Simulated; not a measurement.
Cost and result up the ladder for trans-Ni(MeOH)2(malonaldehydate)2 (C8H14NiO6) (29 atoms). Charge 0, multiplicity 3. Geometry: PBE-D4/def2-SVP.

```xyz
29

C    -0.7720    1.0338    2.7089
C     0.2895   -2.0245   -2.1930
C     2.2606    2.1326   -0.6807
C     1.4317    2.9140   -1.5131
C     0.0776    2.6301   -1.7897
C    -2.0467   -1.6281    0.4863
C    -1.2045   -2.4494    1.2693
C     0.1671   -2.1938    1.4931
Ni    0.1263    0.2608   -0.1345
O    -0.6424    1.5386    1.3798
O     0.9726   -0.8593   -1.7305
O     1.9638    1.0706   -0.0508
O    -0.6253    1.6627   -1.3626
O    -1.7353   -0.5706   -0.1425
O     0.8555   -1.2168    1.0663
H    -1.5308    1.6669    0.9903
H    -1.2319    1.7934    3.3774
H     0.2504    0.8149    3.0680
H    -1.3674    0.0960    2.7490
H     1.7941   -1.1231   -1.2690
H     0.8724   -2.5343   -2.9905
H    -0.6724   -1.6829   -2.6175
H     0.0766   -2.7436   -1.3727
H     3.3158    2.4908   -0.5606
H     1.8719    3.8076   -1.9786
H    -0.4473    3.3498   -2.4702
H    -3.1181   -1.9508    0.4076
H    -1.6443   -3.3440    1.7335
H     0.7124   -2.9415    2.1269
```

The program on 2 threads of AMD EPYC 7R13 on a shared host and a share (18 GiB) of an NVIDIA H100 80GB HBM3. Times are rough, and most runs start from the orbitals of an earlier one. PBE0-D4/def2-TZVP serves as the yardstick here, not as an exact answer. Differences are given only for rows in sets of like size (and for xTB, whose basis is part of the method), since another set adds its own error. Binding counts from free atoms at the same level (C triplet, Ni triplet, O triplet, H doublet; other spins of the atoms weren't run), without zero-point energy or a counterpoise term.

B3LYP takes the VWN-RPA correlation. Correlated methods freeze 19 core orbitals; core or outer-core shells of Ni are correlated, in sets that lack core-valence functions. Single mean-field runs in def2-TZVP are fitted with def2-universal-jkfit. No other spin state of charge 0 was run. Another isomer (triplet) lies 0.04 eV lower at PBE-D4/def2-SVP; other spin states weren't run for this one.

Run but left out: HF/STO-3G (⟨S²⟩ 3.29, where a pure state has 2.00).

Correlated methods converge slowly with the basis.

```json
{"level": "PBE-D4/def2-SVP", "functions": "297", "wall time": "3.6 s", "binding energy per atom (eV)": "4.60", "difference from PBE0-D4/def2-TZVP (eV)": "–"}
{"level": "PBE0-D4/def2-SVP", "functions": "297", "wall time": "4.5 s", "binding energy per atom (eV)": "4.46", "difference from PBE0-D4/def2-TZVP (eV)": "–"}
{"level": "PBE-D4/def2-TZVP (with forces)", "functions": "563", "wall time": "5 s", "binding energy per atom (eV)": "4.49", "difference from PBE0-D4/def2-TZVP (eV)": "0.13"}
{"level": "PBE0-D4/def2-TZVP", "functions": "563", "wall time": "5.5 s", "binding energy per atom (eV)": "4.36", "difference from PBE0-D4/def2-TZVP (eV)": "0.00"}
{"level": "B3LYP-D4/def2-TZVP", "functions": "563", "wall time": "6 s", "binding energy per atom (eV)": "4.34", "difference from PBE0-D4/def2-TZVP (eV)": "-0.02"}
{"level": "r2SCAN-D4/def2-TZVP", "functions": "563", "wall time": "6.5 s", "binding energy per atom (eV)": "4.39", "difference from PBE0-D4/def2-TZVP (eV)": "0.03"}
{"level": "MP2/def2-TZVP", "functions": "563", "wall time": "7.5 s", "binding energy per atom (eV)": "4.31", "difference from PBE0-D4/def2-TZVP (eV)": "-0.05"}
```
